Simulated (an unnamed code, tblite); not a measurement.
Cost and result up the ladder for C10H24O6Ti (relaxed from a model of cis-Ti(OEt)2(moe)2, whose bonding it doesn't keep) (41 atoms). Charge 0, multiplicity 1. Geometry: PBE-D4/def2-SVP.

```xyz
41

Ti    0.554    0.704   -0.170
O    -0.048    2.108   -1.133
C    -0.531    3.392   -0.821
C    -2.053    3.392   -0.707
H    -0.074    3.747    0.134
H    -0.205    4.097   -1.622
H    -2.433    4.406   -0.463
H    -2.516    3.064   -1.660
H    -2.375    2.689    0.088
O    -0.087   -0.738   -1.173
C     0.204   -0.935   -2.537
C    -0.411   -2.237   -3.042
H    -0.184   -0.076   -3.140
H     1.311   -0.949   -2.701
H    -0.182   -2.391   -4.117
H    -0.017   -3.107   -2.477
H    -1.514   -2.226   -2.923
O     0.562    1.374    1.568
C    -0.405    1.386    2.567
C    -1.343    0.195    2.376
O    -1.558    0.112    0.971
C    -2.467   -0.895    0.561
H    -0.999    2.334    2.525
H     0.051    1.336    3.585
H    -2.308    0.336    2.918
H    -0.873   -0.751    2.738
H    -2.200   -1.884    0.999
H    -3.506   -0.635    0.866
H    -2.383   -0.965   -0.538
O     2.356    0.682   -0.544
C     3.319    0.049    0.252
C     2.927   -1.402    0.491
O     1.650   -1.392    1.119
C     1.006   -2.650    1.091
H     3.418    0.567    1.238
H     4.317    0.079   -0.246
H     3.677   -1.929    1.131
H     2.868   -1.939   -0.487
H     0.757   -2.956    0.049
H     1.633   -3.437    1.572
H     0.062   -2.556    1.662
```

The unnamed code on 2 threads of AMD EPYC 7R13 on a shared host and a share (18 GiB) of an NVIDIA H100 80GB HBM3; xTB runs through tblite. Times are rough, summed over both states, and most runs start from the orbitals of an earlier one. B2PLYP/def2-TZVP serves as the yardstick here, not as an exact answer. The other state is a doublet.

The xTB rows come from tblite. Correlated methods freeze 21 core orbitals; core or outer-core shells of Ti are correlated, in sets that lack core-valence functions. Single mean-field runs in def2-TZVP are fitted with def2-universal-jkfit. HOMO above LUMO, or a gap near zero within one spin, warns that the state may not be the lowest or that an electron is smeared out.

Second-order perturbation terms are unreliable where d shells bring near-degenerate states, and here B2PLYP/def2-TZVP lies more than 0.4 eV from the median of the functionals without such a term.

Correlated methods converge slowly with the basis.

Raw xTB energies of ions are shifted by several eV.

| level | functions | wall time |
| --- | --- | --- |
| GFN2-xTB | 97 | – |
| GFN1-xTB | 121 | – |
| PBE-D4/def2-TZVP | 685 | 14 s |
| B2PLYP/def2-TZVP | 685 | 18 s |
| PBE0-D4/def2-TZVP (with forces) | 685 | 24 s |

Problem. Estimate what each level gives for the vertical IE (eV).

Solution. 
```tsv
level	vertical IE (eV)	difference from B2PLYP/def2-TZVP (eV)	remarks
GFN2-xTB	11.95	3.38	–
GFN1-xTB	13.41	4.83	–
PBE-D4/def2-TZVP	7.77	-0.80	gap within one spin near zero (+1 doublet)
B2PLYP/def2-TZVP	8.57	0.00	test for broken spin undecided (singlet)
PBE0-D4/def2-TZVP (with forces)	8.39	-0.18	–
```
